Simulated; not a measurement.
Ti(NEt2)(OMe)3 (C7H19NO3Ti). Total charge 0; singlet. Geometry r2SCAN-D4/def2-SVP; atoms count from 1.

```
atom   x (Å)   y (Å)   z (Å)
 Ti1   0.614  -0.284  -0.455
  N2  -0.775   0.619   0.470
  C3  -1.020   1.989   0.034
  C4  -2.215   2.132  -0.907
  C5  -1.649   0.166   1.535
  C6  -1.321  -1.234   2.030
  H7  -0.119   2.367  -0.482
  H8  -1.156   2.636   0.926
  H9  -2.039   1.543  -1.821
 H10  -3.147   1.776  -0.441
 H11  -2.365   3.185  -1.196
 H12  -1.582   0.881   2.384
 H13  -2.712   0.192   1.210
 H14  -1.467  -1.980   1.235
 H15  -0.270  -1.296   2.363
 H16  -1.964  -1.500   2.883
 O17   2.140  -0.017   0.471
 C18   2.670   0.676   1.555
 H19   3.183  -0.017   2.248
 H20   1.882   1.206   2.125
 H21   3.413   1.424   1.222
 O22   0.721   0.457  -2.095
 C23   1.068   0.320  -3.434
 H24   2.125   0.600  -3.604
 H25   0.442   0.980  -4.062
 H26   0.928  -0.718  -3.792
 O27   0.377  -2.063  -0.512
 C28   0.943  -3.256  -0.066
 H29   1.928  -3.081   0.408
 H30   1.082  -3.960  -0.907
 H31   0.285  -3.745   0.677
```

(1) Estimate the Mulliken populations of the heavy atoms from the PBE0/def2-TZVP orbitals of the program.

(2) And the Mayer bond orders between heavy atoms (over 0.3)?

Results:

(1) 
| atom | charge (e) | d electrons |
| --- | --- | --- |
| Ti1 | 1.34 | 2.12 |
| N2 | -0.37 | – |
| C3 | -0.03 | – |
| C4 | -0.40 | – |
| C5 | -0.14 | – |
| C6 | -0.36 | – |
| O17 | -0.55 | – |
| C18 | -0.20 | – |
| O22 | -0.56 | – |
| C23 | -0.21 | – |
| O27 | -0.56 | – |
| C28 | -0.20 | – |
Mulliken values depend strongly on the basis.

(2) Ti1–N2 1.11 (1.90 Å); Ti1–O17 0.95 (1.80 Å); Ti1–O22 0.93 (1.80 Å); Ti1–O27 0.95 (1.80 Å); N2–C3 0.92 (1.46 Å); N2–C5 1.02 (1.45 Å); C3–C4 1.00 (1.53 Å); C5–C6 1.02 (1.52 Å); O17–C18 0.99 (1.39 Å); O22–C23 0.99 (1.39 Å); O27–C28 0.98 (1.39 Å).
